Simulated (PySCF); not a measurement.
## How methods differ on the ionisation energy of Db⁹¹⁺

Db⁹¹⁺ [Ne] 3s2 3p2 (3P) → Db⁹²⁺ [Ne] 3s2 3p1 (2P), as a difference of total energies. Calculation: PySCF 2.14, in an even-tempered Gaussian basis (16 s from 37 bohr⁻², ratio 2.5; 13 p from 48 bohr⁻², ratio 2.5; 4 d from 180 bohr⁻², ratio 2.7; 4 f from 270 bohr⁻², ratio 2.7); scalar relativity by spin-free X2C-1e. Correlated levels: outer shells: 1s2 frozen; virtual orbitals above 40 to 60 times the deepest correlated orbital energy dropped. The calculations carry no spin-orbit coupling.

| method | ionisation energy (eV) |
| --- | --- |
| UHF | 14686.3 |
| LDA | 14685.4 |
| PBE | 14688.4 |
| PBE0 | 14688.2 |
| r2SCAN | 14689.8 |
| BLYP | 14689.8 |
| M06-L | 14687.1 |
| MP2 (outer shells) | 14687.2 |
| SCS-MP2 (outer shells) | 14687.0 |

Spin-orbit coupling is strong in these open shells (close to jj coupling). The scalar numbers leave it out and a first-order estimate fails, so it can dominate the gap to the real levels.

Breit and QED terms and the two-electron picture change are absent.

For comparison: 16200 ± 300 eV (theoretical estimate listed by NIST; NIST Atomic Spectra Database, ionization energies).
